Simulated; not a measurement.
`[CH3][GeH]([F])[SiH3]` + `N=C=O` → `[CH3][GeH]([F])[N]=C=O` + SiH₄ at 600 K and 1 bar (cleavage of the Ge–Si bond).

Computed with an electronic-structure code on PBE0-D4/def2-TZVP structures; ΔE is electronic, products minus reactants. CCSD(T)/CBS adds triple-zeta CCSD(T) − MP2 to the extrapolated MP2 energy (def2 sets, frozen cores). This one scheme is used for every species. For Ge outer-core shells are correlated without core-valence functions, which leaves a few kJ/mol of doubt a bond. Scalar relativity is left out up to krypton. One conformer a species, not always the lowest.

| species | CCSD(T)/CBS energy (Eh) | H − E (kJ/mol) | S (J/(mol·K)) |
| --- | --- | --- | --- |
| `[CH3][GeH]([F])[SiH3]` | -2507.28788 | 255.3 | 467.4 |
| `N=C=O` | -168.51995 | 83.3 | 274.5 |
| `[CH3][GeH]([F])[N]=C=O` | -2384.36410 | 225.2 | 482.1 |
| SiH₄ | -291.46306 | 108.7 | 242.3 |

H − E and S are ideal-gas, rigid-rotor, harmonic terms from PBE0-D4/def2-TZVP, for one conformer and one mirror image of each species. 1 Eh = 2625.50 kJ/mol, R = 8.31446 J/(mol·K).

Q: By hand: ΔE, ΔH, ΔS and ΔG.

A: ΔE = (-2384.36410) + (-291.46306) − (-2507.28788) − (-168.51995) = -0.01933 Eh = -50.8 kJ/mol. Δ(H − E) = 225.2 + 108.7 − 255.3 − 83.3 = -4.7, so ΔH = -55.5 kJ/mol. ΔS = 482.1 + 242.3 − 467.4 − 274.5 = -17.5 J/(mol·K). ΔG = -55.5 − 600 × (-17.5)/1000 = -45.0 kJ/mol.

Q: By hand: the equilibrium constant, and the temperature at which ΔG would vanish if ΔH and ΔS stayed fixed.

A: log₁₀ K = −ΔG/(RT ln 10) = 3.9. ΔG = 0 at ΔH/ΔS = 3171 K, far beyond where these terms or the molecules hold.

ΔH outweighs TΔS. A doubt of 5 kJ/mol in ΔE shifts log₁₀ K by 0.4 here. Other conformers and mirror images would add mixing entropy, several J/(mol·K) or more a flexible species. Modes under 60 cm⁻¹, often nearly free rotors, make the harmonic entropy too high. These are equilibria of isolated gas molecules and say nothing of rates. Largest T1 diagnostic: 0.018 (customary marks: 0.02 for closed shells, 0.045 for open ones).

Wall-clock times of runs on species here (4 to 11 atoms): PBE0-D4/def2-TZVP relaxation (4 runs), 2 s to 2.7 min each; PBE0-D4/def2-TZVP vibrational analysis (4 runs), 9 s to 3.3 min each. They ran on 2 to 4 threads of Arm Neoverse V1 or Arm Neoverse V2 (where recorded). Some hosts were shared with other jobs. The program was a development build.
